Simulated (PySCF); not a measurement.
C3H8BF, SMILES CC(C)BF. Atoms are numbered in the order given.

```xyz
13

B      0.4795    -0.5681     0.9132
F      0.2176     0.1607     1.9934
H      0.9237    -1.6787     1.1104
C      0.2677     0.0226    -0.5239
C     -0.5614     1.3123    -0.5704
C     -0.2300    -1.0362    -1.5230
H      1.3148     0.2721    -0.8150
H     -0.5750     1.7456    -1.5841
H     -1.6083     1.1176    -0.2830
H     -0.1702     2.0758     0.1193
H      0.3927    -1.9444    -1.5020
H     -0.2253    -0.6472    -2.5545
H     -1.2657    -1.3398    -1.2946
```

Geometry: B3LYP-D3(BJ)/def2-SVP. This is a generated structure with no PubChem entry under its InChIKey; it may be hypothetical. Other conformers were not sampled.

Method: PBE/def2-TZVP in PySCF.

ESP charges are fitted to the potential on shells at 1.4 to 2.0 van der Waals radii. Atomic charges (e):

| atom | IAO | Mulliken | ESP fit | meta-Löwdin | Löwdin |
|---|---|---|---|---|---|
| B1 | 0.39 | 0.21 | 0.28 | 0.32 | -0.52 |
| F2 | -0.28 | ? | -0.22 | -0.25 | 0.35 |
| H3 | -0.02 | ? | -0.12 | -0.01 | 0.06 |
| C4 | -0.27 | -0.09 | 0.46 | -0.19 | -0.28 |
| C5 | -0.42 | -0.35 | -0.59 | -0.34 | -0.28 |
| C6 | -0.42 | -0.35 | -0.60 | -0.33 | -0.28 |
| H7 | 0.16 | ? | -0.03 | 0.13 | 0.19 |
| H8 | 0.14 | 0.11 | 0.13 | 0.11 | 0.12 |
| H9 | 0.14 | 0.11 | 0.14 | 0.11 | 0.13 |
| H10 | 0.15 | 0.13 | 0.13 | 0.12 | 0.13 |
| H11 | 0.14 | 0.13 | 0.12 | 0.12 | 0.13 |
| H12 | 0.14 | 0.12 | 0.14 | 0.11 | 0.12 |
| H13 | 0.14 | 0.11 | 0.15 | 0.11 | 0.13 |

Question: Fill in the missing entries. (The exact figures need the calculation; the answer reports its results.)

Answer: 
- F2, Mulliken: -0.20
- H3, Mulliken: -0.02
- H7, Mulliken: 0.09

Question: Give the Mayer and Wiberg (Löwdin basis) orders of the bonds. (Estimate from the structure and the level; the computed values follow.)

Answer: 
```tsv
bond	Mayer	Wiberg
B1–F2	1.26	2.13
B1–H3	0.99	0.90
B1–C4	1.01	1.22
C4–C5	0.98	1.21
C4–C6	0.98	1.20
C4–H7	0.88	0.72
C5–H8	0.97	0.90
C5–H9	0.97	0.90
C5–H10	0.96	0.90
C6–H11	0.96	0.89
C6–H12	0.96	0.90
C6–H13	0.97	0.90
```
